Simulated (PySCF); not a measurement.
ZnMe2(OMe2)2, C6H18O2Zn (singlet state).
Structure used (PBE0-D3(BJ)/def2-SVP), in Å, numbered top down from 1:
```
atom  x, y, z in Å
Zn1    0.9906   -0.0218    0.6706
C2     0.2677   -0.0280    2.5172
H3     0.3028   -1.0371    2.9656
H4    -0.7866    0.2990    2.5605
H5     0.8361    0.6286    3.1984
C6     2.4156   -0.0168   -0.7083
H7     2.9460    0.9515   -0.7440
H8     2.0247   -0.1997   -1.7251
H9     3.1913   -0.7804   -0.5235
O10   -0.5048    1.4874   -0.2678
C11   -0.5048    1.5452   -1.6701
C12   -0.4935    2.7432    0.3557
H13   -0.5163    0.5099   -2.0333
H14    0.4005    2.0500   -2.0529
H15   -1.3982    2.0795   -2.0422
H16    0.4007    3.3283    0.0705
H17   -1.3945    3.3264    0.0911
H18   -0.4791    2.5718    1.4402
O19   -0.4836   -1.4735   -0.3691
C20   -1.7776   -1.5244    0.1721
C21    0.0733   -2.7294   -0.6485
H22   -2.0969   -0.4872    0.3343
H23   -1.7898   -2.0601    1.1382
H24   -2.4756   -2.0235   -0.5248
H25    0.1548   -3.3481    0.2646
H26   -0.5337   -3.2773   -1.3922
H27    1.0783   -2.5590   -1.0567
```

Computed with PBE0-D3(BJ)/def2-SVP geometry optimisation, gas phase in PySCF.

Masses are those of the commonest isotopes; rigid-rotor values at the optimised geometry. The values belong to one conformer.

(1) Give the principal moments of inertia and the rotational constants in MHz.

(2) Classify the top.

(3) What does the inertial defect say?

(4) Give the other two planar moments, Paa and Pbb, and the rms extents of the mass along the axes.

(5) Where do the levels up to J = 2 lie, in MHz?

(6) Predict some low-J microwave lines.

## Answers

(1) Ia = 415.91, Ib = 565.67, Ic = 619.84 u·Å²; 505379 MHz·u·Å²/I gives A = 1215, B = 893.4, C = 815.3 MHz.

(2) An asymmetric top. Ray's parameter κ = (2B − A − C)/(A − C) = -0.609; −1 is the prolate and +1 the oblate limit.

(3) Not planar: Δ = Ic − Ia − Ib = -361.73 u·Å². For a rigid frame Δ = −2 Σ m c², so Σ m c² = 180.87 u·Å² lies off the ab plane: 52.68 from hydrogen and 128.18 from heavier atoms. The atom farthest from that plane is 2.57 Å away.

(4) Paa = Σ m a² = (Ib + Ic − Ia)/2 = 384.80 and Pbb = Σ m b² = (Ia + Ic − Ib)/2 = 235.04 u·Å². With the mass M = 186.06 u, the rms extents √(P/M) along a, b and c are 1.44, 1.12, 0.99 Å.

(5) Above 0(0,0):
J = 1: 1(0,1) 1709, 1(1,1) 2030, 1(1,0) 2109
J = 2: 2(0,2) 5114, 2(1,2) 5370, 2(1,1) 5604, 2(2,1) 6569, 2(2,0) 6582

(6) The dipole components are |μa| = 0.04 D, |μb| = 3.73 D, |μc| = 0.01 D. Intensities carry the squares of the components, which stand as 0.00 : 1.00 : 0.00 (a : b : c). Some lines, for components of 0.1 D or more:

| type | branch | J(Ka,Kc) | MHz | lower level (cm⁻¹) |
| --- | --- | --- | --- | --- |
| b | Q | 3(1,2) ← 3(0,3) | 647 | 0.340 |
| b | Q | 3(2,1) ← 3(1,2) | 917 | 0.362 |
| b | R | 1(1,1) ← 0(0,0) | 2030 | 0.000 |
| b | R | 2(0,2) ← 1(1,1) | 3083 | 0.068 |
| b | R | 3(1,2) ← 2(2,1) | 4270 | 0.219 |
| b | R | 2(2,0) ← 1(1,1) | 4551 | 0.068 |
| b | R | 3(1,3) ← 2(0,2) | 5258 | 0.171 |
| b | R | 3(2,2) ← 2(1,1) | 6091 | 0.187 |
| b | R | 3(2,1) ← 2(1,2) | 6386 | 0.179 |
| b | R | 3(3,0) ← 2(2,1) | 6939 | 0.219 |

No PBE0-D3(BJ)/def2-SVP frequencies stand behind this structure, so it isn't proved a minimum. These are rigid-rotor constants of the computed structure; measured ground-state constants (B0) also hold zero-point vibration. A rigid rotor knows nothing of internal rotation, which can split or shift real lines.

On an Intel Xeon 6975P-C with 2 threads, shared host, this took 4.6 min wall, 11 min CPU and 1.4 GiB of memory at its peak. That covers the optimisation of the geometry.
